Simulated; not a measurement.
Cost and result for the atomization energy of `F/C=C\C(F)(F)F` (9 atoms, 8 bonds).

Z-matrix (Å, degrees):
```
C
F 1 1.343
F 1 1.343 2 106.6
C 1 1.489 2 110.6 3 120.1
F 1 1.330 2 107.5 3 -115.1
C 4 1.321 1 127.5 2 118.9
H 4 1.082 1 114.9 2 -60.9
F 6 1.322 4 124.7 1 0.1
H 6 1.085 4 122.8 1 -179.9
```

The species carries charge 0 and has multiplicity 1. The structure was optimised at the PBE0-D4/def2-TZVP level. Program: an electronic-structure code. All runs use 4 threads of an INTEL XEON PLATINUM 8581C on a shared host. Times are those of one run each, without the atoms' runs, and a repeat can differ threefold. Electronic energies, without spin–orbit coupling; frozen cores. CCSD(T)/CBS adds CCSD(T) − MP2 in def2-TZVPP to the MP2 limit, and its time is that of the two runs behind it. T1 = 0.012. B3LYP takes the VWN-RPA correlation (the form of Gaussian; ORCA's B3LYP/G).

CCSD(T)/CBS is a level of theory with its own doubt, some kJ/mol a heavy atom from the limit and from the frozen cores, so smaller differences don't rank the functionals.

```csv
level,functions,wall time,atomization (kcal/mol),difference from CCSD(T)/CBS,per bond
PBE-D4/def2-TZVPP (with forces),245,1.2 s,954.7,47.3,5.9
PBE0-D4/def2-TZVPP,245,1.4 s,918.8,11.4,1.4
r2SCAN-D4/def2-TZVPP (with forces),245,2 s,917.7,10.3,1.3
B3LYP-D4/def2-TZVPP (with forces),245,2.2 s,905.2,-2.2,-0.3
B2PLYP/def2-TZVPP,245,3.1 s,899.7,-7.7,-1.0
ωB97X-V/def2-TZVPP,245,3.4 s,912.2,4.8,0.6
ωB97M-V/def2-TZVPP (with forces),245,4.7 s,913.7,6.3,0.8
MP2/def2-QZVPP,459,12 s,935.9,28.5,3.6
CCSD(T)/def2-TZVPP,245,110 s,882.8,-24.6,-3.1
CCSD(T)/CBS(def2),–,2.1 min,907.4,0.0,0.0
```

In def2-TZVPP, CCSD(T) changes the Hartree–Fock value by +254.4 kcal/mol (the triples alone add +20.0 kcal/mol) and MP2 changes it by +292.9 kcal/mol; breaking electron pairs costs correlation energy, which Hartree–Fock lacks. The D4 term adds +6.0 kcal/mol with B3LYP and +3.1 kcal/mol with PBE0; it sums over pairs of atoms, weighted by their polarisabilities, and B3LYP, whose exchange is more repulsive, gets the larger term. From PBE to PBE0 (25 % exact exchange), in def2-TZVPP and without D4, the atomization energy moves by −35.3 kcal/mol: exact exchange takes away binding that semilocal exchange gives to molecules.

Hardware used for the timed runs behind this: 2 to 4 threads of Intel Xeon Platinum 8581C (where recorded). Some machines were shared with other jobs. The program was a development build.
